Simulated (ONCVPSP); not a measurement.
## rhodium: ONCV pseudisation with revPBE, fully relativistic reference atom.

- Element: Rh
- Generator: ONCVPSP 4.0.1
- Type: optimised norm-conserving Vanderbilt (ONCV)
- Functional: revPBE
- Relativity: fully relativistic
- Frozen core: [Kr]
- Valence charge: 9
- Reference configuration: 4d8.5 5s0.5
- Partial waves: 5s: rc 2.25 bohr, ncon 4, nbas 7, qcut 2.4 1/bohr, 2 projectors, debl 0.9 Ha; p scattering state at 0.15 Ha: rc 1.85 bohr, ncon 4, nbas 8, qcut 4.9 1/bohr, 2 projectors, debl 0.8 Ha; 4d: rc 1.35 bohr, ncon 5, nbas 9, qcut 6.8 1/bohr, local
- Local potential: the d channel
- Core correction: none

Open shells are filled in proportion to 2j + 1.

All-electron outer shells of the reference configuration (revPBE, scalar-relativistic, ld1.x):

```
shell  level (eV)  outermost node (bohr)  outermost maximum (bohr)
   4p      -48.79                   0.47                      0.94
   4d       -4.63                   0.46                      1.15
   5s       -3.70                   1.19                      2.70
```

(1) Is a potential produced?

## Answers

(1) No. ONCVPSP 4.0.1 stopped with "optimize: ERROR ps0norm > uunorm, code will stop": the continuity conditions at rc already need more norm inside rc than the all-electron wave has, so norm conservation cannot be met. It happened in the p channel.

The ONCVPSP run behind this lasted 0.67 s of wall time on one thread (processor not recorded).
